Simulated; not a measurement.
Ligand exchange: GaH2(NH2) + NaOH → GaH2(OH) + NaNH2

Species: GaH2(NH2), singlet; NaOH `[OH][Na]`, singlet; GaH2(OH), singlet; NaNH2 `[NH2][Na]`, singlet. The partners trade NH2 for OH: Ga–NH2 and Na–OH bonds give way to Ga–OH and Na–NH2.

Shapes, held fixed at every level: PBE0-D4/def2-TZVP. Programs: an electronic-structure code. The zero-point and thermal change to 298 K, harmonic and unscaled (PBE0-D4/def2-TZVP), is -3.5 kJ/mol.

| level | kind | ΔH(298 K) (kJ/mol) | less CCSD(T)/def2-TZVPP | core time (sum over the molecules) |
| --- | --- | --- | --- | --- |
| HF/def2-TZVPP | Hartree–Fock | +54.2 | +3.2 | – |
| SPW92/def2-TZVPP | LDA | +52.4 | +1.4 | 4.5 s |
| PBE-D4/def2-TZVPP | GGA | +46.2 | -4.8 | 9.1 s |
| BHLYP-D4/def2-TZVPP | global hybrid | +55.0 | +4.0 | 8 s |
| wB97X-V/def2-TZVPP | range-separated hybrid | +53.6 | +2.6 | 21 s |
| B2PLYP/def2-TZVPP | double hybrid | +50.7 | -0.3 | 15 s |
| CCSD/def2-TZVPP | coupled cluster or CI | +52.7 | +1.7 | – |
| CCSD(T)/def2-TZVPP | coupled cluster or CI | +51.0 | 0.0 | 47 s |

The highest level, CCSD(T)/def2-TZVPP, gives ΔH(298 K) = +51.0 kJ/mol; the levels span +46.2 to +55.0. The column of differences is taken from that level and isn't an error. No measured value is set beside it here. Relativity is left out for Ga. Outer-core shells of Ga, Na are correlated, in sets that cover them unevenly. Core time is wall time times threads, on shared x86 and Arm servers, and rough.

Timing: 22 timed runs behind this (inputs of 3 to 6 atoms) needed 0.25 to 75 s of wall time each (median 1.5 s), on 2 to 4 threads of AMD EPYC 7R13 or AMD EPYC 9R45 (where recorded). Among them: BHLYP-D4/def2-TZVPP single point (3 runs, 4 to 6 atoms), 0.45 to 1.6 s each; PBE0-D4/def2-TZVP vibrational analysis (4 runs, 3 to 6 atoms), 5.5 to 75 s each. This isn't a like-for-like benchmark. Some hosts were shared with other jobs. The program was a development build.
